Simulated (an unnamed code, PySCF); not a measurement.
Gas-phase reaction (SMILES): C[SiH](F)N[SiH3] + 4 [H][H] (H2) -> C (CH4) + F (HF) + N (NH3) + 2 [SiH4] (SiH4); energy of full hydrogenation.

Each molecule is optimised on its own at B3LYP-D3(BJ)/def2-TZVP (unnamed code), one conformer each, not searched for the lowest. Cores are frozen in the correlated levels unless marked. Spin-orbit coupling is left out. No relativistic terms. CBS marks a two-point X^-3 extrapolation of the correlation energy; Hartree-Fock from the larger set. Thermal terms are rigid-rotor harmonic-oscillator values from B3LYP-D3(BJ) frequencies (PySCF) at 298.15 K and 1 atm. 1 Eh = 627.5095 kcal/mol.

| species | E, CCSD(T)/CBS(cc-pV(T+d)Z,cc-pV(Q+d)Z) (unnamed code) (Eh) | E, wB97M-V/def2-TZVPD (unnamed code) (Eh) | H - E (Eh) | G - E (Eh) |
|---|---|---|---|---|
| C[SiH](F)N[SiH3] | -775.64088 | -776.61722 | 0.09984 | 0.05642 |
| [H][H] (H2) | -1.17450 | -1.16077 | 0.01336 | -0.00144 |
| C (CH4) | -40.45816 | -40.49098 | 0.04840 | 0.02728 |
| F (HF) | -100.39146 | -100.46200 | 0.01259 | -0.00713 |
| N (NH3) | -56.50369 | -56.55014 | 0.03799 | 0.01614 |
| [SiH4] (SiH4) | -291.45815 | -291.84546 | 0.03520 | 0.01198 |

Question: Work out ΔE and ΔH, ΔG, ΔS and the equilibrium constant at 298.15 K at the first level, then ΔH at the second.

Answer: 
1. ΔE = [(-40.45816) + (-100.39146) + (-56.50369) + 2×(-291.45815)] - [(-775.64088) + 4×(-1.17450)] = 0.06927 Eh = 43.5 kcal/mol at CCSD(T)/CBS(cc-pV(T+d)Z,cc-pV(Q+d)Z).
2. The terms H - E add up to 0.01610 Eh, so ΔH = (0.06927 + (0.01610))×627.5095 = 53.6 kcal/mol.
3. The terms G - E add up to 0.00959 Eh, so ΔG = 49.5 kcal/mol, and ΔS = (0.01610 - (0.00959))×627509.5/298.15 = 13.7 cal/(mol K).
4. log10 K = -ΔG/(RT ln 10) = -36.3, with RT ln 10 = 1.3642 kcal/mol.
5. At wB97M-V/def2-TZVPD the same steps give ΔE = 41.6 and ΔH = 51.7 kcal/mol, a shift of -1.9 from the first level.
6. These values are not checked against measurement here, since the tables used lack a sound gas-phase enthalpy of formation for at least one species.
